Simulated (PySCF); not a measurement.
Choosing a molecule for a target property.

Each SMILES stands for a single optimised conformer of the isolated species, non-relativistic unless stated; the electronic structure was computed with PySCF and density fitting.

The conformers computed, where there is a choice (atom-mapped SMILES and torsion angles):
- `[CH:1]#[C:2][C+:3]([CH3:4])[CH2:5][CH2:6][F:7]`: C2–C3–C5–C6 -89°, C3–C5–C6–F7 -62°
- `[CH3:1][CH2:2][CH2:3]/[CH:4]=[CH:5]\[N:6]([CH3:7])/[CH:8]=[CH:9]\[F:10]`: C1–C2–C3–C4 -178°, C2–C3–C4–C5 -110°, C4–C5–N6–C7 26°, C5–N6–C8–C9 173°
- `[CH3:1][Si:2]([CH3:3])([CH3:4])[Si:5]([CH3:6])([CH3:7])[CH3:8]`: C1–Si2–Si5–C6 180°
- `[CH2:1]=[CH:2][c:3]1[cH:4][cH:5][cH:6][c:7]2[c:8]1[C@@H:9]([CH3:10])[CH2:11]2`: C1–C2–C3–C4 16°

The conformers of `O=C(O)[C@@H]1C=C[C@H](Cl)[C@H]1[SiH3]` and `C=C[C@@H]1CCc2ccccc21` aren't listed.

Question: Wanted: HOMO energy between -7.5 eV and -7 eV (PBE0/pcSseg-1) and HOMO–LUMO gap above 6.3 eV (PBE0/pcSseg-1), at GFN2-xTB geometries. Which candidate meets both?
A. `C#C[C+](C)CCF`
B. `CCC/C=C\N(C)/C=C\F`
C. `C[Si](C)(C)[Si](C)(C)C`
D. `C=CC1=C2C(=CC=C1)C[C@@H]2C`
E. `O=C(O)[C@@H]1C=C[C@H](Cl)[C@H]1[SiH3]`
F. `C=C[C@@H]1CCc2ccccc21`

Answer: C. Computed values:
```csv
species,HOMO energy,HOMO–LUMO gap
C#C[C+](C)CCF,-14.01 eV,4.84 eV
O=C(O)[C@@H]1C=C[C@H](Cl)[C@H]1[SiH3],-7.74 eV,7.12 eV
C[Si](C)(C)[Si](C)(C)C,-7.22 eV,8.09 eV
C=C[C@@H]1CCc2ccccc21,-6.81 eV,6.63 eV
C=CC1=C2C(=CC=C1)C[C@@H]2C,-6.54 eV,5.52 eV
CCC/C=C\N(C)/C=C\F,-5.38 eV,6.03 eV
```

Run times: 6 timed runs behind this (PBE0/pcSseg-1 NMR shielding; inputs of 15 to 26 atoms) took 18 to 60 s of wall time each (median 48 s), on one thread of Arm Neoverse V1 or Arm Neoverse V2 (where recorded). Some hosts were shared with other jobs.
